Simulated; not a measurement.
Born–Oppenheimer molecular dynamics of C₂H₇NOSSn (13 atoms, charge 0, multiplicity 1). It goes on from the last frame of an earlier run, with new velocities.

Method: RKS PBE/def2-SVP.

```yaml
ensemble: NVE (velocity Verlet)
time_step: 0.5 fs
steps_asked: 100
starting_velocities_drawn_for: 300 K
seed: 975623
```

First frame:

```xyz
13
Properties=species:S:1:pos:R:3
C -1.788 1.280 -0.545
N -0.753 1.217 0.452
C 0.047 0.245 0.563
S 1.540 0.392 1.661
O -0.154 -0.875 -0.057
Sn 1.513 -1.967 -0.580
H -1.617 2.320 -0.976
H -1.818 0.482 -1.308
H -2.645 1.642 0.039
H 1.817 1.533 0.979
H 0.696 -2.973 -1.978
H 2.586 -0.965 -1.763
H 2.114 -2.636 0.857
```

**Question.** What does the run give?

**Answer.** All steps were run.

```
steps done                                               : 100
time covered                                             : 50 fs
mean temperature over the second half                    : 522 K
spread of the potential energy over the second half      : 10.8 meV per atom
mean potential energy of the second half above the start : -24.4 meV per atom
```

The conserved energy stayed within 0.23 meV per atom of its start (net change -0.15 meV per atom), so the integration is sound. The kinetic energy rose, since the run started high on the potential surface and went downhill. A run of 0.05 ps of so small a system gives no equilibrium averages.

**Question.** What happens to the structure?

**Answer.** The same pairs are bonded in the first frame and the last. Pairs count as bonded within 1.25 times the sum of covalent radii (0.12 Å more for H–H). This is one draw of velocities; another would differ in detail.

**Question.** How do temperature and energy run in time?

**Answer.** 
```csv
time (fs),T (K),potential energy less start (eV),conserved less start (meV/atom)
0,300,0.000,0.00
4,406,-0.152,-0.02
8,645,-0.492,-0.12
12,527,-0.323,-0.04
16,567,-0.381,-0.11
20,418,-0.168,-0.02
24,540,-0.341,-0.06
28,490,-0.271,-0.04
32,666,-0.523,-0.22
36,413,-0.161,0.05
40,476,-0.251,-0.01
44,693,-0.562,-0.21
48,363,-0.088,0.09
```

Time of the run: 6.1 min on 2 threads of Arm Neoverse N1, on a shared host, peak memory 0.18 GiB.
